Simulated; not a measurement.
All-electron atom: Pa III in [Rn] 5f2 6d1.

All-electron calculation, Dirac Kohn-Sham, PBE, spin-unpolarised, spherical densities, finite nucleus; open shells fill j = l - 1/2 first; Fermi nuclear charge, rms radius 5.6995 fm. Program: a radial shooting solver on a logarithmic mesh with Libxc functionals.

Energy parts (eV):
| part | energy |
|---|---|
| total | -742483.35 |
| kinetic | 902854.59 |
| electron-nucleus | -1909119.58 |
| Hartree | 276532.59 |
| exchange-correlation | -12750.95 |

Orbitals (lengths in bohr, moments of r in powers of bohr):
orbital  occ.  eigenvalue (eV)      <r>
1s1/2       2        -112641.4  0.01388
2s1/2       2        -20961.28  0.05750
2p1/2       2        -20224.95  0.04660
2p3/2       4        -16599.97  0.05669
3s1/2       2        -5279.932   0.1496
3p1/2       2        -4940.870   0.1406
3p3/2       4        -4108.167   0.1588
3d3/2       4        -3561.754   0.1370
3d5/2       6        -3391.774   0.1424
4s1/2       2        -1344.086   0.3258
4p1/2       2        -1190.992   0.3242
4p3/2       4        -975.1592   0.3605
4d3/2       4        -728.7311   0.3579
4d5/2       6        -688.9030   0.3688
4f5/2       6        -365.3914   0.3597
4f7/2       8        -355.1255   0.3651
5s1/2       2        -305.2481   0.6831
5p1/2       2        -246.2964   0.7118
5p3/2       4        -196.1154   0.7910
5d3/2       4        -109.5152   0.8917
5d5/2       6        -102.1143   0.9202
5f5/2       2         -15.0996    1.532
5f7/2       0         -14.3826    1.576
6s1/2       2         -57.9322    1.514
6p1/2       2         -41.0898    1.693
6p3/2       4         -32.9037    1.919
6d3/2       1         -14.2472    2.759
6d5/2       0         -13.6117    2.865

The highest occupied level is 6d3/2 at -14.247 eV. The configuration is held as typed, so some empty levels lie below it. Summed over all electrons, <r^2> = 62.20 bohr^2, which gives a Langevin (diamagnetic) susceptibility term of -49.3 x 10^-6 cm^3/mol. For comparison, the ionisation energy in NIST's Atomic Spectra Database is 18.6 eV (semi-empirical). In exact Kohn-Sham theory the highest level is minus the ionisation energy, but local and semilocal functionals leave it too shallow, through self-interaction and a potential that decays too fast; potentials with the right tail come closer. The density falls to 0.001 e/bohr^3 at r = 4.09 bohr.

Beside tabulated values, note that spin-unpolarised runs miss the spin-polarisation part of the exchange energy of open shells.

Cost: the calculation behind this took 0.18 s of wall time on one thread (processor not recorded).
